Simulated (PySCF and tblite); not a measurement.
Results of a calculation; reference values are marked as such.
5 regioisomers of C₆H₅ClO:

```tsv
isomer	SMILES
A	[CH2:1]=[C:2]1[CH:3]=[C:4]([OH:5])[C:6]([Cl:7])=[CH:8]1
B	[OH:1]/[CH:2]=[C:3]1\[CH:4]=[CH:5][C:6]([Cl:7])=[CH:8]1
C	[OH:1][C:2]1=[CH:3][CH:4]=[CH:5]/[C:6]1=[CH:7]\[Cl:8]
D	[OH:1]/[CH:2]=[C:3]1\[CH:4]=[CH:5][CH:6]=[C:7]1[Cl:8]
E	[CH2:1]=[C:2]1[CH:3]=[CH:4][C:5]([Cl:6])=[C:7]1[OH:8]
```

Each isomer is a Boltzmann average at 298.15 K over at most 4 conformers: GFN2-xTB geometries, energies PBE0/def2-SVP (IEF-PCM, benzene) (D3(BJ) added where defined), GFN2-xTB thermal terms. Programs: PySCF with density fitting and tblite.

Equilibrium rotational constants and dipole components of each isomer's leading conformer, in random order:

```json
{"set": "P", "A (MHz)": "6552", "B (MHz)": "840", "C (MHz)": "744", "abs μa": "3.20", "abs μb": "0.68", "abs μc (D)": "0.00"}
{"set": "Q", "A (MHz)": "3367", "B (MHz)": "1155", "C (MHz)": "860", "abs μa": "1.84", "abs μb": "1.10", "abs μc (D)": "0.00"}
{"set": "R", "A (MHz)": "3225", "B (MHz)": "1316", "C (MHz)": "934", "abs μa": "0.40", "abs μb": "1.09", "abs μc (D)": "0.00"}
{"set": "S", "A (MHz)": "2294", "B (MHz)": "1582", "C (MHz)": "936", "abs μa": "2.45", "abs μb": "0.54", "abs μc (D)": "0.00"}
{"set": "T", "A (MHz)": "3387", "B (MHz)": "1352", "C (MHz)": "966", "abs μa": "1.11", "abs μb": "0.20", "abs μc (D)": "0.00"}
```

Task: Match sets and isomers.

Result: P is B (Cs), Q is C (Cs), R is A (Cs), S is D (Cs), T is E (Cs).

The whole study took 3 min on 1 thread of Arm Neoverse V2, on a host shared with other jobs (rough), peak memory 0.99 GiB, launched as `OMP_NUM_THREADS=1 python ens_run.py task.json out`.
